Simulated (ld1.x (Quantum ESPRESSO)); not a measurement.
**LDA (PZ) TM dataset for uranium (U), scalar-relativistic all-electron reference.**

ld1.x (Quantum ESPRESSO) 7.5 was run on this input:

```
&input
   title='U', zed=92., rel=1, dft='PZ', iswitch=3,
   config='[Rn] 5f3 6d1 7s0 7p0',
   nld=4, rlderiv=4.45, eminld=-3.0, emaxld=5.0, deld=0.02
 /
 &inputp
   pseudotype=2, tm=.true., lloc=0,
   nlcc=.true., rcore=0.90,
   file_pseudopw='U.UPF', file_wfcaegen='ae.wfc', file_wfcncgen='nc.wfc', file_beta='beta', file_chi='chi'
 /
4
7P  2  1   0.00   0.00  3.35  3.35  0.0
6D  3  2   1.00   0.00  4.10  4.10  0.0
5F  4  3   3.00   0.00  1.45  1.45  0.0
7S  1  0   0.00   0.00  3.30  3.30  0.0
 &test
   configts(1)='5f3 6d1 7s0 7p0'
 /
```

Command:

```bash
ld1.x < U.in > U.out
```

Resulting log (shortened: banner, matrices, multipoles, cross overlaps and the repeated all-electron block are left out):

```
Program LD1 v.7.5
     --------------------------- All-electron run ----------------------------

     U
     scalar relativistic calculation

     atomic number is 92.00
     dft =PZ   lsd =0 sic =0 latt =0  beta=0.20 tr2=1.0E-14
     Exchange-correlation= PZ
                           (   1   1   0   0   0   0   0)
     mesh =1291 r(mesh) =  99.80432 a.u. xmin = -7.00 dx = 0.01250
     1 Ry =  13.60569312 eV, c = 137.03599908

     n l     nl                  e(Ry)          e(Ha)          e(eV)
     1 0     1S 1( 2.00)     -8528.6282     -4264.3141   -116037.8982
     2 0     2S 1( 2.00)     -1595.5146      -797.7573    -21708.0817
     2 1     2P 1( 6.00)     -1325.3077      -662.6538    -18031.7298
     3 0     3S 1( 2.00)      -403.5366      -201.7683     -5490.3951
     3 1     3P 1( 6.00)      -328.5798      -164.2899     -4470.5561
     4 0     4S 1( 2.00)      -103.4921       -51.7461     -1408.0820
     4 1     4P 1( 6.00)       -79.0168       -39.5084     -1075.0783
     3 2     3D 1(10.00)      -263.6875      -131.8438     -3587.6516
     5 0     5S 1( 2.00)       -23.7810       -11.8905      -323.5569
     5 1     5P 1( 6.00)       -16.1946        -8.0973      -220.3388
     4 2     4D 1(10.00)       -54.4497       -27.2249      -740.8259
     6 0     6S 1( 2.00)        -4.5041        -2.2520       -61.2812
     5 2     5D 1(10.00)        -8.2448        -4.1224      -112.1756
     4 3     4F 1(14.00)       -28.3901       -14.1950      -386.2666
     6 1     6P 1( 6.00)        -2.6817        -1.3408       -36.4861
     5 3     5F 1( 3.00)        -1.2183        -0.6091       -16.5755
     6 2     6D 1( 1.00)        -1.0593        -0.5296       -14.4121
     7 0     7S 1( 0.00)        -1.1145        -0.5573       -15.1642
     7 1     7P 1( 0.00)        -0.7472        -0.3736       -10.1661

     final scf error:  1.1E-15 reached in  20 iterations

     Etot =  -55928.804881 Ry,  -27964.402440 Ha, -760950.155941 eV

     Ekin =   65846.915220 Ry,   32923.457610 Ha,  895892.921577 eV
     Encl = -141593.888956 Ry,  -70796.944478 Ha,-1926483.001232 eV
     Eh   =   20733.554712 Ry,   10366.777356 Ha,  282094.382754 eV
     Exc  =    -915.385856 Ry,    -457.692928 Ha,  -12454.459040 eV

     normalization and overlap integrals

     s(1S/1S) =  1.000000  <r> =   0.0136  <r2> =    0.0003  r(max) =   0.0082
     s(2S/2S) =  1.000000  <r> =   0.0573  <r2> =    0.0039  r(max) =   0.0481
     s(2P/2P) =  1.000000  <r> =   0.0534  <r2> =    0.0035  r(max) =   0.0414
     s(3S/3S) =  1.000000  <r> =   0.1479  <r2> =    0.0250  r(max) =   0.1375
     s(3P/3P) =  1.000000  <r> =   0.1522  <r2> =    0.0269  r(max) =   0.1392
     s(4S/4S) =  1.000000  <r> =   0.3203  <r2> =    0.1157  r(max) =   0.3060
     s(4P/4P) =  1.000000  <r> =   0.3452  <r2> =    0.1353  r(max) =   0.3257
     s(3D/3D) =  1.000000  <r> =   0.1384  <r2> =    0.0224  r(max) =   0.1140
     s(5S/5S) =  1.000000  <r> =   0.6664  <r2> =    0.4964  r(max) =   0.6317
     s(5P/5P) =  1.000000  <r> =   0.7511  <r2> =    0.6332  r(max) =   0.7070
     s(4D/4D) =  1.000000  <r> =   0.3582  <r2> =    0.1476  r(max) =   0.3298
     s(6S/6S) =  1.000000  <r> =   1.4679  <r2> =    2.4059  r(max) =   1.3542
     s(5D/5D) =  1.000000  <r> =   0.8835  <r2> =    0.8865  r(max) =   0.8011
     s(4F/4F) =  1.000000  <r> =   0.3547  <r2> =    0.1473  r(max) =   0.2839
     s(6P/6P) =  1.000000  <r> =   1.8065  <r2> =    3.6653  r(max) =   1.6132
     s(5F/5F) =  1.000000  <r> =   1.4510  <r2> =    2.5944  r(max) =   1.0679
     s(6D/6D) =  1.000000  <r> =   2.7406  <r2> =    8.5740  r(max) =   2.2892
     s(7S/7S) =  1.000000  <r> =   3.4824  <r2> =   13.4821  r(max) =   3.1684
     s(7P/7P) =  1.000000  <r> =   4.4235  <r2> =   21.7898  r(max) =   4.0682

     ------------------------ End of All-electron run ------------------------

     --------------------- Generating NC pseudopotential ---------------------

      Generating local pot.: lloc=0, matching radius rcloc =   3.3000

      Computing core charge for nlcc:

       r > 0.91 : true rho core
       r < 0.91 : rho core = a sin(br)/r    a=  43.43  b=   2.74

      Integrated core pseudo-charge :  28.47

      Wfc   7P  rcut= 3.331  Using Troullier-Martins method

      Wfc   6D  rcut= 4.068  Using Troullier-Martins method

      Wfc   5F  rcut= 1.460  Using Troullier-Martins method

     ------------------- End of pseudopotential generation -------------------

     Computing logarithmic derivative in   4.46818
     Computing logarithmic derivative in   4.46818
     Computing the partial wave expansion
       no projector for channel:   0
     R is outside the sphere for l=    1 j= 0.00
     R is outside the sphere for l=    2 j= 0.00
     R is outside the sphere for l=    3 j= 0.00

     ---------------------- Testing the pseudopotential ----------------------

     U
     scalar relativistic calculation

     atomic number is 92.00   valence charge is  6.00
     dft =PZ   lsd =0 sic =0 latt =0  beta=0.20 tr2=1.0E-14
     mesh =1291 r(mesh) =  99.80432 xmin = -7.00 dx = 0.01250

     n l     nl             e AE (Ry)        e PS (Ry)    De AE-PS (Ry)
     4 3     5F   1( 3.00)       -1.21828       -1.21825       -0.00003
     3 2     6D   1( 1.00)       -1.05927       -1.05927        0.00000
     1 0     7S   1( 0.00)       -1.11455       -1.11455        0.00000
     2 1     7P   1( 0.00)       -0.74719       -0.74719       -0.00000

     eps = 1.6E-15  iter =  4

     Etot =  -55928.804881 Ry,  -27964.402440 Ha, -760950.155941 eV
     Etotps =   -70.673713 Ry,     -35.336857 Ha,    -961.564852 eV

     Ekin =      34.848606 Ry,      17.424303 Ha,     474.139436 eV
     Encl =     -10.429885 Ry,      -5.214942 Ha,    -141.905812 eV
     Ehrt =       8.332727 Ry,       4.166364 Ha,     113.372530 eV
     Ecxc =     -64.203947 Ry,     -32.101974 Ha,    -873.539203 eV
     (Ecc =     -57.792701 Ry,     -28.896350 Ha,    -786.309754 eV)
     Epseu=     -39.221214 Ry,     -19.610607 Ha,    -533.631803 eV

     ---------------------- End of pseudopotential test ----------------------
```

Generation and configuration tests took about 2.1 s on one core of a shared server CPU.
